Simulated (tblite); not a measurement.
Species: C6H11F3.
SMILES with atom numbers: `[CH3:1][CH2:2][CH2:3][C@@H:4]([CH2:5][F:6])[CH:7]([F:8])[F:9]` (hydrogens: H10, H11, H12 on C1; H13, H14 on C2; H15, H16 on C3; H17 on C4; H18, H19 on C5; H20 on C7)

Computed geometry: GFN2-xTB, gas phase.

Q: List the bond lengths, angles and torsions at this level.

A: 
```json
{"bond": "C1–C2", "length (pm)": "152.4"}
{"bond": "C2–C3", "length (pm)": "152.7"}
{"bond": "C3–C4", "length (pm)": "153.3"}
{"bond": "C4–C5", "length (pm)": "152.7"}
{"bond": "C5–F6", "length (pm)": "137.5"}
{"bond": "C4–C7", "length (pm)": "153.1"}
{"bond": "C7–F8", "length (pm)": "135.5"}
{"bond": "C7–F9", "length (pm)": "135.6"}
{"bond": "C1–H10, C1–H11, C1–H12", "length (pm)": "108.7"}
{"bond": "C2–H13", "length (pm)": "109.2"}
{"bond": "C2–H14", "length (pm)": "109.1"}
{"bond": "C3–H15", "length (pm)": "109.3"}
{"bond": "C3–H16", "length (pm)": "109.2"}
{"bond": "C4–H17", "length (pm)": "109.5"}
{"bond": "C5–H18", "length (pm)": "109.4"}
{"bond": "C5–H19", "length (pm)": "109.3"}
{"bond": "C7–H20", "length (pm)": "110.0"}
```

Bonds in one row agree within 1 pm and their mean is given. A selection of angles:
```json
{"angle": "C1–C2–C3", "degrees": "110.9"}
{"angle": "C2–C3–C4", "degrees": "113.8"}
{"angle": "C3–C4–C5", "degrees": "112.5"}
{"angle": "C3–C4–C7", "degrees": "110.1"}
{"angle": "C5–C4–C7", "degrees": "108.6"}
{"angle": "C4–C5–F6", "degrees": "109.9"}
{"angle": "C4–C7–F8", "degrees": "110.8"}
{"angle": "C4–C7–F9", "degrees": "111.1"}
{"angle": "F8–C7–F9", "degrees": "106.1"}
```

Dihedral angles: C1–C2–C3–C4 173° (antiperiplanar); C2–C3–C4–C5 68° (synclinal); C3–C4–C5–F6 -177° (antiperiplanar); C3–C4–C7–F8 64° (synclinal).

Of the pairs four or more bonds apart, F8···H15 is among the closest relative to their van der Waals radii: 2.50 Å, 94 % of the sum of Bondi's values.

Point group: C1 (no symmetry element, even within 0.4 Å). Its GFN2-xTB frequencies are all real (lowest 59 cm⁻¹). One conformer, not necessarily the lowest.

Wall times with 20 atoms in the input: GFN2-xTB geometry optimisation, 1 s; GFN2-xTB harmonic vibrations run, 2.1 s. They ran on one thread of AMD EPYC. This isn't a like-for-like benchmark. The hosts were shared with other jobs, which can slow a run.
